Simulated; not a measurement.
Tc3+, 40 electrons, occupied as [Ar] 3d10 4s1 4p6 4d4 5s1 (not the ground configuration). Calculated with a radial shooting solver on a logarithmic mesh with Libxc functionals: Dirac Kohn-Sham, SOGGA, spin-unpolarised, spherical densities, point nucleus; open shells fill j = l - 1/2 first.

Unscreened Slater integrals over Kohn-Sham orbitals (hartree). Large and small components are both included. Empty in this configuration: 4d5/2.

F0(5s1/2,5s1/2): 0.35661
F0(5s1/2,4d3/2): 0.42407
G2(5s1/2,4d3/2): 0.075817
F0(5s1/2,4p3/2): 0.44003
G1(5s1/2,4p3/2): 0.036609
F0(5s1/2,4p1/2): 0.44146
G1(5s1/2,4p1/2): 0.035327
F0(5s1/2,4d5/2): 0.42346
G2(5s1/2,4d5/2): 0.077236
F0(4d3/2,4d3/2): 0.62774
F2(4d3/2,4d3/2): 0.31884
F0(4d3/2,4p3/2): 0.69298
F2(4d3/2,4p3/2): 0.34716
G1(4d3/2,4p3/2): 0.43703
G3(4d3/2,4p3/2): 0.26859
F0(4d3/2,4p1/2): 0.69902
G1(4d3/2,4p1/2): 0.43419
F0(4d3/2,4d5/2): 0.62537
F2(4d3/2,4d5/2): 0.31766
G2(4d3/2,4d5/2): 0.31754
G4(4d3/2,4d5/2): 0.20939
F0(4p3/2,4p3/2): 0.78461
F2(4p3/2,4p3/2): 0.41366
F0(4p3/2,4p1/2): 0.79373
G2(4p3/2,4p1/2): 0.41757
F0(4p3/2,4d5/2): 0.68972
F2(4p3/2,4d5/2): 0.34472
G1(4p3/2,4d5/2): 0.43311
G3(4p3/2,4d5/2): 0.26612
F0(4p1/2,4p1/2): 0.80327
F0(4p1/2,4d5/2): 0.69566
G3(4p1/2,4d5/2): 0.26380
F0(4d5/2,4d5/2): 0.62303
F2(4d5/2,4d5/2): 0.31653
F4(4d5/2,4d5/2): 0.20872

The calculation behind this took 0.11 s (wall time) on one thread (processor not recorded).
